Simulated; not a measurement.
Total energies of Cu(THT)F (C₄H₈CuFS) from the program at PBE0-D4/def2-TZVP, gas phase (1 Eh = 27.2114 eV = 2625.5 kJ/mol). The reference geometry is relaxed at PBE-D4/def2-SVP.

| atom | x (Å) | y (Å) | z (Å) |
| --- | --- | --- | --- |
| Cu1 | -0.944 | -1.085 | -2.257 |
| S2 | -0.164 | -1.557 | -0.310 |
| C3 | -1.153 | -0.412 | 0.809 |
| C4 | -0.205 | 0.718 | 1.232 |
| C5 | 0.822 | 0.919 | 0.110 |
| C6 | 1.349 | -0.472 | -0.227 |
| H7 | -1.529 | -1.012 | 1.660 |
| H8 | -2.013 | -0.053 | 0.215 |
| H9 | -0.777 | 1.644 | 1.446 |
| H10 | 0.322 | 0.435 | 2.167 |
| H11 | 0.335 | 1.355 | -0.789 |
| H12 | 1.645 | 1.598 | 0.415 |
| H13 | 1.868 | -0.546 | -1.201 |
| H14 | 2.007 | -0.875 | 0.569 |
| F15 | -1.563 | -0.659 | -3.841 |

```tsv
state	geometry	energy (Eh)
charge 0 singlet	reference	-2295.31467
charge 1 doublet	reference	-2294.99877
free Cu atom (doublet)	–	-1640.24417
free S atom (triplet)	–	-397.97371
free C atom (triplet)	–	-37.80537
free H atom (doublet)	–	-0.50104
free F atom (doublet)	–	-99.67617
```

(1) Work out the vertical ionisation energy to the doublet.

(2) What is the binding energy per atom against free atoms?

(1) E(charge 1 doublet) − E(charge 0 singlet) = -2294.99877 − (-2295.31467) = 0.31590 Eh = 8.60 eV. For comparison, −ε of the highest occupied level is 6.57 eV at this level, 2.03 eV less.

(2) Atoms: 1 × (-1640.24417) + 1 × (-397.97371) + 4 × (-37.80537) + 8 × (-0.50104) + 1 × (-99.67617) = -2293.12385 Eh. Binding: -2293.12385 − (-2295.31467) = 2.19082 Eh = 59.62 eV, or 3.97 eV for each of 15 atoms (no zero-point energy, no counterpoise term).

Of two timed runs behind this (PBE0-D4/def2-TZVP single point; inputs of 15 atoms), the shorter needed 9 s of wall time and the longer 1.9 min, on 4 threads of Arm Neoverse V1. Launch command: `dft run in.yaml --threads 4 --pin off --events-out ev --progress --plain --max-ram 4787MiB`. The hosts were shared, and the program was a development build.
